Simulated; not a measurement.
Trend from Tl to Rn: ionisation energy by Delta-SCF between NIST ground configurations, and size. Method: scalar-relativistic Kohn-Sham, SCAN, spin-polarised, spherical densities, finite nucleus; open shells are filled with parallel spins first (spin-orbit coupling, left out, can overturn this in heavy ions); meta-GGA in the generalised Kohn-Sham scheme; Fermi nuclear charge, rms radius of each element as measured or else 0.836 A^(1/3) + 0.57 fm; computed with a radial shooting solver on a logarithmic mesh with Libxc functionals.

| species | configuration | IE (eV) | NIST (eV) | kind | -e(HOMO) (eV) | outermost | <r> outermost (bohr) |
|---|---|---|---|---|---|---|---|
| Tl | [Hg] 6p1 | 5.397 | 6.108 | exp. | 2.767 (6p) | 6p | 3.68 |
| Pb | [Hg] 6p2 | 7.137 | 7.417 | exp. | 4.177 (6p) | 6p | 3.27 |
| Bi | [Hg] 6p3 | 8.912 | 7.286 | exp. | 5.562 (6p) | 6p | 2.98 |
| Po | [Hg] 6p4 | 8.176 | 8.418 | exp. | 5.005 (6p) | 6p | 2.83 |
| At | [Hg] 6p5 | 9.967 | 9.318 | exp. | 6.455 (6p) | 6p | 2.64 |
| Rn | [Rn] | 11.863 | 10.749 | exp. | 8.054 (6p) | 6p | 2.46 |

Reference values: NIST Atomic Spectra Database (exp. = measured, semi-emp. = semi-empirical, theory = theoretical value adopted there). Open shells are spherical and high-spin; term and fine-structure splittings are not resolved. Spin-orbit splitting is averaged out at the scalar-relativistic level.

Run times: 12 timed runs behind this needed 0.2 to 0.44 s of wall time each (median 0.3 s), on one thread (processor not recorded).
